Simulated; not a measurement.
Reactions of `CC([SiH3])BF`.

Computed with an electronic-structure code on PBE0-D4/def2-TZVP structures; ΔE is electronic, products minus reactants. CCSD(T)/CBS adds triple-zeta CCSD(T) − MP2 to the extrapolated MP2 energy (def2 sets, frozen cores). This one scheme is used for every species. Double bonds are as drawn, so ΔE can hold a change between cis and trans. Functionals use def2-TZVPP. B3LYP here is the variant with VWN-RPA as its local correlation; programs differ in this. def2 core potentials past Kr. For Sn outer-core shells are correlated without core-valence functions, which leaves a few kJ/mol of doubt a bond. Each species was taken in one conformer, which may not be the lowest. Close contacts that the SMILES don't draw, and that count in the energies: N···B 1.97 Å in `B/C=N\BF`.

```
                                                                       reaction  CCSD(T)/CBS(def2) (kJ/mol)
                  `CC([SiH3])BF` + `C[SiH](N)O` → `C[SiH](N)BF` + `CC(O)[SiH3]`                           ?
                          `CC([SiH3])BF` + `N[SiH3]` → `CN[SiH3]` + `FBC[SiH3]`                          27
         `CC([SiH3])BF` + `C[NH][SnH2][OH]` → `C[N](C)[SnH2][OH]` + `FBC[SiH3]`                          14
                        `CC([SiH3])BF` + `B/C=N/C` → `B/C=N\BF` + `CC(C)[SiH3]`                         -75
`CC([SiH3])BF` + `[AlH2][CH]1N[SiH2]1` → `[SiH3]C1N[SiH2]1` + `C[CH]([AlH2])BF`                          -5
```

Q: Fill in the missing values. (An estimate is asked.)

A: The calculation gave: `CC([SiH3])BF` + `C[SiH](N)O` → `C[SiH](N)BF` + `CC(O)[SiH3]`: +264.2 kJ/mol.

Largest T1 diagnostic: 0.016, for `B/C=N\BF`.

Wall-clock times of runs on species here (7 to 14 atoms): PBE0-D4/def2-TZVPP single point (15 runs), 0.6 to 5.5 s each on 2 to 4 threads, plus one NVIDIA H100 GPU for one of the runs; PBE0-D4/def2-TZVP vibrational analysis (11 runs), 15 s to 2.9 min each on 2 to 4 threads. They ran on various AMD EPYC, Arm Neoverse and Intel Xeon processors (where recorded). Some hosts and some GPUs were shared, so the times are rough. The program was a development build.
